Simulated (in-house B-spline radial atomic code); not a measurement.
Whole-atom quantities along the 6-electron series, configuration 1s2 2s2 2p1/2(2). Breit and QED terms are first order and not part of the total energy; the density at the nucleus is averaged over the nuclear charge. Computed with an all-electron radial atomic-structure program (B-spline basis): Dirac-Hartree-Fock, jj configuration that fills j = l - 1/2 first, finite nuclei.

For ions that NIST doesn't list, the configuration is carried over from the isoelectronic series.

```json
{"ion": "Bk91+", "Z": "97", "E/Z² (Eh)": "-1.7336", "Σ<r²> (bohr²)": "0.01083", "n(0)/Z³ (bohr⁻³)": "8.5966", "Lamb diamagnetic shielding (ppm)": "7326", "repulsion over attraction": "0.010355", "Breit energy (eV)": "694", "vacuum polarisation (eV)": "-285.58"}
{"ion": "Cf92+", "Z": "98", "E/Z² (Eh)": "?", "Σ<r²> (bohr²)": "?", "n(0)/Z³ (bohr⁻³)": "?", "Lamb diamagnetic shielding (ppm)": "?", "repulsion over attraction": "?", "Breit energy (eV)": "?", "vacuum polarisation (eV)": "?"}
{"ion": "Es93+", "Z": "99", "E/Z² (Eh)": "-1.7501", "Σ<r²> (bohr²)": "0.010141", "n(0)/Z³ (bohr⁻³)": "9.5102", "Lamb diamagnetic shielding (ppm)": "7638.54", "repulsion over attraction": "0.010097", "Breit energy (eV)": "748.95", "vacuum polarisation (eV)": "-323.64"}
{"ion": "Fm94+", "Z": "100", "E/Z² (Eh)": "-1.7588", "Σ<r²> (bohr²)": "0.0098124", "n(0)/Z³ (bohr⁻³)": "9.9912", "Lamb diamagnetic shielding (ppm)": "7801.65", "repulsion over attraction": "0.0099717", "Breit energy (eV)": "777.87", "vacuum polarisation (eV)": "-344.51"}
{"ion": "Md95+", "Z": "101", "E/Z² (Eh)": "-1.7676", "Σ<r²> (bohr²)": "0.0094932", "n(0)/Z³ (bohr⁻³)": "10.537", "Lamb diamagnetic shielding (ppm)": "7970.21", "repulsion over attraction": "0.0098474", "Breit energy (eV)": "807.84", "vacuum polarisation (eV)": "-366.92"}
{"ion": "No96+", "Z": "102", "E/Z² (Eh)": "-1.7767", "Σ<r²> (bohr²)": "0.0091835", "n(0)/Z³ (bohr⁻³)": "11.119", "Lamb diamagnetic shielding (ppm)": "8144.14", "repulsion over attraction": "0.0097248", "Breit energy (eV)": "838.88", "vacuum polarisation (eV)": "-390.87"}
{"ion": "Lr97+", "Z": "103", "E/Z² (Eh)": "-1.786", "Σ<r²> (bohr²)": "0.0088831", "n(0)/Z³ (bohr⁻³)": "11.682", "Lamb diamagnetic shielding (ppm)": "8322.97", "repulsion over attraction": "0.0096045", "Breit energy (eV)": "870.97", "vacuum polarisation (eV)": "-416.19"}
{"ion": "Rf98+", "Z": "104", "E/Z² (Eh)": "-1.7956", "Σ<r²> (bohr²)": "0.0085911", "n(0)/Z³ (bohr⁻³)": "12.342", "Lamb diamagnetic shielding (ppm)": "8508.51", "repulsion over attraction": "0.0094852", "Breit energy (eV)": "904.29", "vacuum polarisation (eV)": "-443.53"}
{"ion": "Db99+", "Z": "105", "E/Z² (Eh)": "?", "Σ<r²> (bohr²)": "?", "n(0)/Z³ (bohr⁻³)": "?", "Lamb diamagnetic shielding (ppm)": "?", "repulsion over attraction": "?", "Breit energy (eV)": "?", "vacuum polarisation (eV)": "?"}
{"ion": "Sg100+", "Z": "106", "E/Z² (Eh)": "-1.8157", "Σ<r²> (bohr²)": "0.0080319", "n(0)/Z³ (bohr⁻³)": "13.805", "Lamb diamagnetic shielding (ppm)": "8898.96", "repulsion over attraction": "0.0092509", "Breit energy (eV)": "974.63", "vacuum polarisation (eV)": "-504.09"}
{"ion": "Bh101+", "Z": "107", "E/Z² (Eh)": "-1.8261", "Σ<r²> (bohr²)": "0.007764", "n(0)/Z³ (bohr⁻³)": "14.615", "Lamb diamagnetic shielding (ppm)": "9104.65", "repulsion over attraction": "0.0091359", "Breit energy (eV)": "1011.77", "vacuum polarisation (eV)": "-537.63"}
{"ion": "Hs102+", "Z": "108", "E/Z² (Eh)": "-1.8369", "Σ<r²> (bohr²)": "0.0075034", "n(0)/Z³ (bohr⁻³)": "15.512", "Lamb diamagnetic shielding (ppm)": "9318.3", "repulsion over attraction": "0.009022", "Breit energy (eV)": "1050.35", "vacuum polarisation (eV)": "-573.74"}
{"ion": "Mt103+", "Z": "109", "E/Z² (Eh)": "-1.8479", "Σ<r²> (bohr²)": "0.0072506", "n(0)/Z³ (bohr⁻³)": "16.336", "Lamb diamagnetic shielding (ppm)": "9537.94", "repulsion over attraction": "0.0089108", "Breit energy (eV)": "1090.22", "vacuum polarisation (eV)": "-611.69"}
{"ion": "Ds104+", "Z": "110", "E/Z² (Eh)": "-1.8593", "Σ<r²> (bohr²)": "0.0070046", "n(0)/Z³ (bohr⁻³)": "17.262", "Lamb diamagnetic shielding (ppm)": "9766.51", "repulsion over attraction": "0.0088005", "Breit energy (eV)": "1131.68", "vacuum polarisation (eV)": "-652.61"}
{"ion": "Rg105+", "Z": "111", "E/Z² (Eh)": "?", "Σ<r²> (bohr²)": "?", "n(0)/Z³ (bohr⁻³)": "?", "Lamb diamagnetic shielding (ppm)": "?", "repulsion over attraction": "?", "Breit energy (eV)": "?", "vacuum polarisation (eV)": "?"}
{"ion": "Cn106+", "Z": "112", "E/Z² (Eh)": "-1.8832", "Σ<r²> (bohr²)": "0.0065317", "n(0)/Z³ (bohr⁻³)": "19.44", "Lamb diamagnetic shielding (ppm)": "10252.8", "repulsion over attraction": "0.0085824", "Breit energy (eV)": "1219.63", "vacuum polarisation (eV)": "-744.4"}
{"ion": "Fl108+", "Z": "114", "E/Z² (Eh)": "-1.9086", "Σ<r²> (bohr²)": "0.0060837", "n(0)/Z³ (bohr⁻³)": "21.908", "Lamb diamagnetic shielding (ppm)": "10778.9", "repulsion over attraction": "0.0083695", "Breit energy (eV)": "1314.67", "vacuum polarisation (eV)": "-850.12"}
{"ion": "Mc109+", "Z": "115", "E/Z² (Eh)": "-1.922", "Σ<r²> (bohr²)": "0.0058683", "n(0)/Z³ (bohr⁻³)": "23.341", "Lamb diamagnetic shielding (ppm)": "11059.8", "repulsion over attraction": "0.0082642", "Breit energy (eV)": "1365.19", "vacuum polarisation (eV)": "-909.48"}
{"ion": "Lv110+", "Z": "116", "E/Z² (Eh)": "-1.9358", "Σ<r²> (bohr²)": "0.0056587", "n(0)/Z³ (bohr⁻³)": "24.807", "Lamb diamagnetic shielding (ppm)": "11351.7", "repulsion over attraction": "0.0081607", "Breit energy (eV)": "1417.71", "vacuum polarisation (eV)": "-972.85"}
{"ion": "Ts111+", "Z": "117", "E/Z² (Eh)": "-1.9501", "Σ<r²> (bohr²)": "0.0054544", "n(0)/Z³ (bohr⁻³)": "26.439", "Lamb diamagnetic shielding (ppm)": "11657.6", "repulsion over attraction": "0.0080578", "Breit energy (eV)": "1472.51", "vacuum polarisation (eV)": "-1041.53"}
{"ion": "Og112+", "Z": "118", "E/Z² (Eh)": "-1.9648", "Σ<r²> (bohr²)": "0.0052553", "n(0)/Z³ (bohr⁻³)": "28.199", "Lamb diamagnetic shielding (ppm)": "11977.5", "repulsion over attraction": "0.0079561", "Breit energy (eV)": "1529.67", "vacuum polarisation (eV)": "-1115.6"}
```

Fill in the row of Cf92+.

E/Z² (Eh): -1.7417; Σ<r²> (bohr²): 0.01048; n(0)/Z³ (bohr⁻³): 9.0285; Lamb diamagnetic shielding (ppm): 7479.86; repulsion over attraction: 0.010225; Breit energy (eV): 720.99; vacuum polarisation (eV): -303.96.

Fill in the row of Db99+.

E/Z² (Eh): -1.8055; Σ<r²> (bohr²): 0.0083075; n(0)/Z³ (bohr⁻³): 13.049; Lamb diamagnetic shielding (ppm): 8700.38; repulsion over attraction: 0.0093673; Breit energy (eV): 938.82; vacuum polarisation (eV): -472.78.

Fill in the row of Rg105+.

E/Z² (Eh): -1.8711; Σ<r²> (bohr²): 0.0067648; n(0)/Z³ (bohr⁻³): 18.339; Lamb diamagnetic shielding (ppm): 10005.3; repulsion over attraction: 0.0086906; Breit energy (eV): 1174.84; vacuum polarisation (eV): -697.03.

With what power of Z does the column «vacuum polarisation (eV)» change over this range?

A fit of the logarithm of its size against log Z from Z = 97 to 118 has slope 6.94.

Time and hardware: 21 timed runs behind this took 0.07 to 0.2 s of wall time each (median 0.1 s), on one thread (processor not recorded).
